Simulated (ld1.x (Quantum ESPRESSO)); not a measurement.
**Configuration tests for Po (Z = 84) (TM)**

ld1.x (Quantum ESPRESSO) 7.5 input, shortened:

```
&input
   title='Po', zed=84., rel=2, dft='PBESOL', iswitch=3,
   config='[Xe] 4f14 5d10 6s2 6p1', rel_dist='average'
 /
 &inputp
   pseudotype=2, tm=.true., lloc=0,
   nlcc=.false.
 /
3
6P  2  1   1.00   0.00  1.70  1.70  0.0
5D  3  2  10.00   0.00  1.30  1.30  0.0
6S  1  0   2.00   0.00  1.65  1.65  0.0
 &test
   configts(1)='5d10 6s2 6p1'
 /
```

Open shells are filled in proportion to 2j + 1 (rel_dist='average').

Energies are relative to the spin-unpolarised reference configuration 5d10 6s2 6p1; without spin polarisation the order of configurations can differ from experiment.

Give the all-electron excitation energy and the error of the potential for: 5d10 6s2 6p4; 5d10 6s2 6p3; 5d10 6s2 6p2; 5d10 6s1 6p4; 5d10 6s0 6p6; 5d10 6s2 6p4.3; 5d10 6s2 6p0.

| valence configuration | charge | ΔE all-electron (eV) | error AE − PS (meV) |
| --- | --- | --- | --- |
| 5d10 6s2 6p4 | 0 | -52.484 | +42 |
| 5d10 6s2 6p3 | +1 | -43.059 | +23 |
| 5d10 6s2 6p2 | +2 | -25.806 | +6.3 |
| 5d10 6s1 6p4 | +1 | -31.161 | +15 |
| 5d10 6s0 6p6 | 0 | -29.772 | +18 |
| 5d10 6s2 6p4.3 | -0.3 | -53.929 | +47 |
| 5d10 6s2 6p0 | +4 | 34.907 | +7.4 |

Levels in the configuration 5d10 6s2 6p4.3:

```csv
level,all-electron (eV),pseudo (eV)
5d j=3/2,-32.793,-32.902
5d j=5/2,-29.347,-29.450
6s j=1/2,-14.680,-14.705
6p j=1/2,-5.386,-5.401
6p j=3/2,-3.055,-3.072
```

ld1.x printed “convergence not achieved” for 6 of the counted tests; their residual had stalled under 1e-8, short of the target of 1e-14.

Note: ghost state, extra bound levels that the all-electron valence spectrum of the same l lacks: p3/2 at -741.5 eV. A true bound ghost makes a file unfit for plane-wave use.

The run behind this took 3.7 s on one thread (processor not recorded).
